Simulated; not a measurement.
Abridged output of a molecular run:

```
Functional definition: HF
1231 factors; integrals over basis functions are off by at most 1.4e-3 eV
mean field evaluation 1: about -39072.8857 eV, gradient 5.1e1 eV
mean field evaluation 2: about -39073.1082 eV, gradient 5.2e1 eV
mean field evaluation 4: about -39079.3829 eV, gradient 7.6e0 eV
mean field evaluation 8: about -39079.5448 eV, gradient 8.9e-1 eV
mean field evaluation 16: about -39079.5518 eV, gradient 7.7e-6 eV
mean field -39079.55177479 eV, -1436.1470386518 hartree, gradient 7.7e-6 eV, S^2 0.000000; 0 other end points of the search recorded, 0 dependent functions left out; unrestricted orbitals would lower it
17 core orbitals not correlated: weight in the atoms' cores, before any rotation towards them, 1.000 or more for the frozen orbitals, at most 0.000 for the correlated occupied ones
reference -39079.55177479 eV, -1436.1470386518 hartree; 23, 23 occupied and 88, 88 virtual orbitals, 1231 factors
second order -32.72818368 eV of doubles, -0.00000000 eV of singles
cycle   1  -28.76416747 eV  change     4.0e0 eV  update   3.7e-1
cycle   2  -30.89186570 eV  change    -2.1e0 eV  update   2.9e-1
cycle   3  -31.32259813 eV  change   -4.3e-1 eV  update   4.7e-2
cycle   4  -31.36323466 eV  change   -4.1e-2 eV  update   2.5e-2
cycle   5  -31.35361300 eV  change    9.6e-3 eV  update   7.0e-3
cycle   6  -31.35675075 eV  change   -3.1e-3 eV  update   3.5e-3
cycle   7  -31.35431995 eV  change    2.4e-3 eV  update   1.6e-3
cycle   8  -31.35264469 eV  change    1.7e-3 eV  update   6.8e-4
cycle   9  -31.35289831 eV  change   -2.5e-4 eV  update   3.6e-4
cycle  10  -31.35340231 eV  change   -5.0e-4 eV  update   1.8e-4
cycle  11  -31.35340604 eV  change   -3.7e-6 eV  update   1.3e-4
cycle  12  -31.35317823 eV  change    2.3e-4 eV  update   7.3e-5
cycle  13  -31.35332738 eV  change   -1.5e-4 eV  update   4.3e-5
cycle  14  -31.35325462 eV  change    7.3e-5 eV  update   2.3e-5
cycle  15  -31.35324428 eV  change    1.0e-5 eV  update   1.1e-5
perturbative correction -1.83778252 eV, -0.0675372619 hartree
Total energy: -39112.74280158 eV, -1437.3667863890 hartree
```

Its atoms:

Z-matrix (Å, degrees):
```
C
O 1 1.406
H 1 1.093 2 108.9
H 1 1.092 2 108.4 3 -118.8
H 1 1.093 2 110.6 3 120.8
Mo 2 1.822 1 140.4 3 -111.7
S 6 2.094 2 108.1 1 3.4
S 6 2.098 2 109.4 1 121.6
Cl 6 2.247 2 111.1 1 -116.9
```

Question: Which basis set was used?
A. def2-TZVPP
B. def2-TZVPPD
C. def2-SVP
D. cc-pV(T+d)Z

Answer: C. It gives 128 functions.

Question: Write the keys of the input that set method, charge and spin (a neutral closed shell needs none for the last two).

Answer: 
```yaml
correlation: {method: ccsd_t}
```

Wall times of runs on this molecule (9 atoms): CCSD(T)/def2-SVP single point, 8.5 s; CCSD(T)/def2-TZVPP single point, 3.4 min. They ran on 4 threads of AMD EPYC 9R45. The hosts were shared, and the program was a development build.
